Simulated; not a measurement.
A set of 12 reactions (ligand exchange), with CCSD(T)/CBS values in kJ/mol:

```csv
reaction,ΔE
`[SiH3]C([SiH3])(Cl)Cl` + `OC[TeH]` → `[SiH3]OC[TeH]` + `[SiH3]C(Cl)Cl`,-86.3
`[CH3][AlH][SnH2][SiH3]` + HCl → `[CH3][AlH][Cl]` + `[SiH3][SnH3]`,-120.9
`C[S][AlH][F]` + `CC(C)N` → `CC(C)[NH][AlH][F]` + CH₃SH,13.7
`[NH2][Ga]([NH2])[Br]` + CH₃OH → `C[O][Ga]([NH2])[NH2]` + HBr,84.1
`[OH][Mg][F]` + NH₃ → `[NH2][Mg][F]` + H₂O,61.1
`[BH2][SbH][SiH3]` + `O[SiH2]S` → `BO[SiH2]S` + `[SiH3][SbH2]`,-113.3
`C=[CH][AlH][F]` + `CC(C)N` → `CC(C)[NH][AlH][F]` + `C=C`,-85.3
`[Li][Ag]` + `CNC` → `[Li][N](C)C` + `[AgH]`,134.0
`B[N]([GeH3])C=C` + `C=C(N)O` → `C=C(N)[O][GeH3]` + `BNC=C`,-21.3
`CBS[SiH3]` + `CNC` → `CBN(C)C` + `[SiH3]S`,-58.3
`C[SiH2][SiH](F)[SiH3]` + H₂Te → `C[SiH2][TeH]` + `F[SiH2][SiH3]`,-68.2
`BOB` + `C#CS` → `BSC#C` + `BO`,46.4
```

Computed with an electronic-structure code on PBE0-D4/def2-TZVP structures; ΔE is electronic, products minus reactants. CBS: MP2 limit from def2 TZ/QZ plus the TZ coupled-cluster correction, frozen cores. This one scheme is used for every species. Functionals use def2-TZVPP. B3LYP here is the variant with VWN-RPA as its local correlation; programs differ in this. Elements past krypton have def2 core potentials. For Ag, Br, Ga, Ge, Li, Mg, Sb, Sn, Te outer-core shells are correlated without core-valence functions, which leaves a few kJ/mol of doubt a bond. Scalar relativity is left out up to krypton. One conformer a species, not always the lowest.

(1) Give the mean, mean absolute and largest difference (level minus CCSD(T)/CBS, kJ/mol) for: PBE-D4, PBE0-D4, B3LYP-D4, ωB97X-V, PBE, r2SCAN, MP2/def2-TZVPP, SCS-MP2/def2-TZVPP, CCSD/def2-TZVPP, CCSD(T)/def2-TZVPP, HF/def2-QZVPP, HF/CBS(def2), MP2/CBS(def2), CCSD/CBS(def2). (An estimate is asked.)

The largest T1 diagnostic in the set is 0.028, for `[Li][Ag]` (customary mark 0.02).

CCSD(T)/CBS is a level of theory with its own doubt, and the functionals carry their triple-zeta basis error, so these figures describe this set and don't rank the functionals.

## Answers

(1) The program gave:
```json
{"level": "PBE-D4", "mean": "-0.3", "mean absolute": "8.8", "largest": "-35.0"}
{"level": "PBE0-D4", "mean": "0.5", "mean absolute": "6.4", "largest": "-22.2"}
{"level": "B3LYP-D4", "mean": "-2.0", "mean absolute": "5.5", "largest": "-12.1"}
{"level": "ωB97X-V", "mean": "-2.8", "mean absolute": "5.5", "largest": "-23.1"}
{"level": "PBE", "mean": "-0.2", "mean absolute": "8.3", "largest": "-32.3"}
{"level": "r2SCAN", "mean": "-2.6", "mean absolute": "5.9", "largest": "-21.2"}
{"level": "MP2/def2-TZVPP", "mean": "-4.0", "mean absolute": "4.4", "largest": "-18.6"}
{"level": "SCS-MP2/def2-TZVPP", "mean": "-3.7", "mean absolute": "4.4", "largest": "-11.8"}
{"level": "CCSD/def2-TZVPP", "mean": "-1.4", "mean absolute": "4.8", "largest": "15.2"}
{"level": "CCSD(T)/def2-TZVPP", "mean": "-2.0", "mean absolute": "3.0", "largest": "-9.4"}
{"level": "HF/def2-QZVPP", "mean": "1.1", "mean absolute": "17.9", "largest": "82.5"}
{"level": "HF/CBS(def2)", "mean": "1.0", "mean absolute": "17.9", "largest": "82.6"}
{"level": "MP2/CBS(def2)", "mean": "-1.9", "mean absolute": "4.7", "largest": "-18.2"}
{"level": "CCSD/CBS(def2)", "mean": "0.6", "mean absolute": "2.7", "largest": "15.6"}
```

Wall-clock times of runs on species here (2 to 15 atoms): PBE-D4/def2-TZVPP single point (45 runs), 0.25 to 16 s each on 2 to 4 threads, plus one NVIDIA H100 GPU for 3 of the runs; B3LYP-D4/def2-TZVPP single point (45 runs), 0.25 to 32 s each on 2 to 4 threads, plus one NVIDIA H100 GPU for 3 of the runs; wB97X-V/def2-TZVPP single point (45 runs), 0.5 to 75 s each on 2 to 4 threads, plus one NVIDIA H100 GPU for 3 of the runs; PBE0-D4/def2-TZVP relaxation (45 runs), 0.65 s to 9 min each on 2 to 4 threads, plus one NVIDIA H100 GPU for 4 of the runs; CCSD(T)/def2-TZVPP single point (45 runs), 0.25 s to 7.6 min each on 2 to 4 threads, plus one NVIDIA H100 GPU for 5 of the runs; PBE0-D4/def2-TZVP vibrational analysis (38 runs), 0.8 s to 8.5 min each on 2 to 4 threads, plus one NVIDIA H100 GPU for one of the runs. They ran on various AMD EPYC, Arm Neoverse and Intel Xeon processors (where recorded). Some hosts and some GPUs were shared with other jobs. The program was a development build.
